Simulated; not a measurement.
Reactions of `CB(F)BC=N`.

Gas-phase electronic energies from the program, PBE0-D4/def2-TZVP geometries. CCSD(T)/CBS adds triple-zeta CCSD(T) − MP2 to the extrapolated MP2 energy (def2 sets, frozen cores). This one scheme is used for every species. Functionals use def2-TZVPP. def2 core potentials past Kr. For Br, Ge, I, Se outer-core shells are correlated without core-valence functions, which leaves a few kJ/mol of doubt a bond. Scalar relativity is left out up to krypton. Each species was taken in one conformer, which may not be the lowest.

| reaction | CCSD(T)/CBS(def2) (kJ/mol) |
| --- | --- |
| `CB(F)BC=N` + CH₃OH → `BB(C)F` + `N=CCO` | ? |
| `CB(F)BC=N` + `BC(=C)C` → `BBC=N` + `C=C(C)B(C)F` | -16 |
| `CB(F)BC=N` + `[NH2][GeH3]` → `N=CBN` + `C[B](F)[GeH3]` | -163 |
| `CB(F)BC=N` + `C[SeH]` → `C[Se]C=N` + `BB(C)F` | ? |
| `CB(F)BC=N` + `C=CB(C)Cl` → `CB(F)BCl` + `C=CB(C)C=N` | 2 |
| `CB(F)BC=N` + HBr → `N=CBr` + `BB(C)F` | 43 |
| `CB(F)BC=N` + `OI` → `N=CBO` + `CB(F)I` | -403 |

Q: Fill in the missing values. (Estimate.)

A: Computed: `CB(F)BC=N` + CH₃OH → `BB(C)F` + `N=CCO`: +0.1 kJ/mol; `CB(F)BC=N` + `C[SeH]` → `C[Se]C=N` + `BB(C)F`: +21.3 kJ/mol.

Largest T1 diagnostic: 0.015, for `BBC=N`.

Wall times of runs on species here (2 to 14 atoms): PBE0-D4/def2-TZVPP single point (20 runs), 0.45 to 4.9 s each; PBE0-D4/def2-TZVP vibrational analysis (19 runs), 3.5 s to 4.3 min each. They ran on 2 to 4 threads of various AMD EPYC, Arm Neoverse and Intel Xeon processors (where recorded). Some hosts were shared, so the times are rough. The program was a development build.
